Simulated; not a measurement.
Hg, 80 electrons, occupied as [Kr] 4d10 4f14 5s2 5p5 5d10 6s2 6p1 (not the ground configuration). Method: scalar-relativistic Kohn-Sham, exchange-only PBE, spin-unpolarised, spherical densities, finite nucleus; Fermi nuclear charge, rms radius 5.4648 fm; computed with a radial shooting solver on a logarithmic mesh with Libxc functionals.

Normalised radial functions P(r) = r R(r), r in bohr:

r,5p,6s
0.001393,0.0045,0.0356
0.001635,0.0058,0.0396
0.001918,0.0076,0.0439
0.002251,0.0098,0.0484
0.002642,0.0127,0.0530
0.0031,0.0165,0.0576
0.003609,0.0211,0.0618
0.004236,0.0273,0.0659
0.004971,0.0351,0.0692
0.005833,0.0450,0.0715
0.006845,0.0575,0.0722
0.008033,0.0729,0.0709
0.009427,0.0917,0.0668
0.01106,0.1143,0.0594
0.01298,0.1408,0.0480
0.01523,0.1710,0.0322
0.01788,0.2039,0.0120
0.02098,0.2377,-0.0121
0.02462,0.2694,-0.0390
0.02889,0.2945,-0.0662
0.0339,0.3069,-0.0904
0.03979,0.2991,-0.1070
0.04669,0.2636,-0.1110
0.05479,0.1940,-0.0976
0.0643,0.0884,-0.0644
0.07546,-0.0476,-0.0127
0.08855,-0.1979,0.0504
0.1031,-0.3284,0.1086
0.121,-0.4176,0.1507
0.142,-0.4203,0.1548
0.1666,-0.3113,0.1098
0.1955,-0.0939,0.0193
0.2294,0.1893,-0.0935
0.2692,0.4587,-0.1894
0.3159,0.6192,-0.2261
0.3708,0.5944,-0.1767
0.4351,0.3618,-0.0461
0.5106,-0.0321,0.1261
0.5992,-0.4856,0.2780
0.7031,-0.8786,0.3486
0.8251,-1.1158,0.3021
0.9683,-1.1575,0.1409
1.136,-1.0274,-0.0951
1.333,-0.7952,-0.3458
1.565,-0.5404,-0.5538
1.836,-0.3225,-0.6813
2.155,-0.1679,-0.7163
2.529,-0.0754,-0.6690
2.944,-0.0303,-0.5703
3.455,-0.0097,-0.4390
4.054,-0.0025,-0.3070
4.758,-0.0005,-0.1940
5.583,-0.0001,-0.1098
6.552,0.0000,-0.0548
7.689,0.0000,-0.0238
9.023,0.0000,-0.0087
10.59,0.0000,-0.0026
12.43,0.0000,-0.0006
14.58,0.0000,-0.0001

5p: eigenvalue -72.324 eV, 3 radial nodes at r = 0.0716, 0.207, 0.505 bohr, <r> = 1.03 bohr, 90 % of the charge inside 1.49 bohr. 6s: eigenvalue -8.660 eV, 5 radial nodes at r = 0.0194, 0.0780, 0.201, 0.455, 1.07 bohr, <r> = 2.54 bohr, 90 % of the charge inside 3.79 bohr.

Time and hardware: the calculation behind this took 0.21 s of wall time on one thread (processor not recorded).
